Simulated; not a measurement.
# Abstraction of F: CClF3 + SnHF2 → CClF2 + SnHF3

Species: CClF3 `FC(F)(F)Cl`, singlet; SnHF2 `[F][SnH][F]`, doublet; CClF2 (chlorodifluoromethyl radical) `F[C](F)Cl`, doublet; SnHF3 `[F][SnH]([F])[F]`, singlet. A radical takes F: the energy is the difference in strength between the C–F bond broken and the Sn–F bond made.

Shapes, held fixed at every level: PBE0-D4/def2-TZVP. Programs: an electronic-structure code. The zero-point and thermal change to 298 K, harmonic and unscaled (PBE0-D4/def2-TZVP), is -1.5 kJ/mol.

| level | kind | ΔH(298 K) (kJ/mol) | less CCSD(T)/def2-TZVPP | core time (sum over the molecules) |
| --- | --- | --- | --- | --- |
| PBE-D4/def2-TZVPP | GGA | +44.6 | +10.5 | 12 s |
| r2SCAN-D4/def2-TZVPP | meta-GGA | +36.8 | +2.7 | 23 s |
| r2SCAN0-D4/def2-TZVPP | global hybrid | +37.3 | +3.2 | 26 s |
| B2PLYP/def2-TZVPP | double hybrid | +32.8 | -1.3 | 30 s |
| MP2/def2-SVP | perturbation theory | +52.1 | +18.0 | – |
| MP2/def2-TZVPP | perturbation theory | +35.0 | +0.9 | – |
| CCSD(T)/def2-SVP | coupled cluster or CI | +55.9 | +21.8 | 22 s |
| CCSD(T)/def2-TZVPP | coupled cluster or CI | +34.1 | 0.0 | 2.8 min |

The highest level, CCSD(T)/def2-TZVPP, gives ΔH(298 K) = +34.1 kJ/mol; the levels span +32.8 to +55.9. The column of differences is taken from that level and isn't an error. No measured value is set beside it here. Open shells run unrestricted unless RO is named. For atoms past krypton def2 sets carry core potentials with scalar relativity. Correlated rows may include outer-core shells of Sn, which these sets cover unevenly. Core time is wall time times threads, on shared x86 and Arm servers, and rough.

Run times: 28 timed runs behind this (inputs of 4 to 5 atoms) took 1 to 43 s of wall time each (median 2.5 s), on 2 threads (processor not recorded), plus one NVIDIA H100 GPU for one of the runs. Of these: PBE-D4/def2-TZVPP single point (4 runs), 1.1 to 2.4 s each on 2 threads; PBE0-D4/def2-TZVP vibrational analysis (4 runs), 26 to 43 s each on 2 threads. The times give a sense of scale, and aren't a controlled comparison. Some GPUs were shared with other jobs. The program was a development build.
